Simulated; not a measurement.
`OB(O)[O][Zn][F]` + HBr → `[F][Zn][Br]` + `OB(O)O`  (ligand exchange at a Zn–O bond)

Gas-phase electronic energies from the program, PBE0-D4/def2-TZVP geometries. CCSD(T)/CBS is the MP2 limit (def2-TZVPP, def2-QZVPP) plus CCSD(T) − MP2 in def2-TZVPP, frozen cores. This one scheme is used for every species. DFT in def2-TZVPP. B3LYP here is the variant with VWN-RPA as its local correlation; programs differ in this. For Br outer-core shells are correlated without core-valence functions, which leaves a few kJ/mol of doubt a bond. Scalar relativity is left out up to krypton. Each species was taken in one conformer, which may not be the lowest.

```
             level  ΔE (kcal/mol)  difference from CCSD(T)/CBS
            PBE-D4          -26.1                          0.9
           PBE0-D4          -28.2                         -1.2
           ωB97X-V          -26.6                          0.4
           ωB97M-V          -27.2                         -0.2
            B2PLYP          -26.3                          0.7
               PBE          -26.6                          0.4
              PBE0          -28.7                         -1.7
             B3LYP          -27.4                         -0.4
    MP2/def2-TZVPP          -24.8                          2.2
CCSD(T)/def2-TZVPP          -24.4                          2.6
     HF/def2-QZVPP          -32.2                         -5.2
    MP2/def2-QZVPP          -26.3                          0.7
SCS-MP2/def2-QZVPP          -25.9                          1.1
      HF/CBS(def2)          -32.2                         -5.2
     MP2/CBS(def2)          -27.4                         -0.4
    CCSD/CBS(def2)          -28.0                         -1.0
       CCSD(T)/CBS          -27.0                            0
```

Largest T1 diagnostic among the species: 0.016.

From PBE to PBE0 (25 % exact exchange), in def2-TZVPP and without D4, ΔE moves by −2.1 kcal/mol. The D4 term adds +0.8 kcal/mol with B3LYP and +0.4 kcal/mol with PBE0; it sums over pairs of atoms, weighted by their polarisabilities, and B3LYP, whose exchange is more repulsive, gets the larger term.

Wall-clock times of runs on species here (2 to 8 atoms): PBE-D4/def2-TZVPP single point (4 runs), 0.55 to 3 s each; wB97X-V/def2-TZVPP single point (4 runs), 1.1 to 8.5 s each; wB97M-V/def2-TZVPP single point (4 runs), 1.5 to 13 s each; PBE0-D4/def2-TZVP vibrational analysis (3 runs), 3.5 s to 2.6 min each. They ran on 2 to 4 threads of various AMD EPYC and Arm Neoverse processors. The hosts were shared with other jobs. The program was a development build.
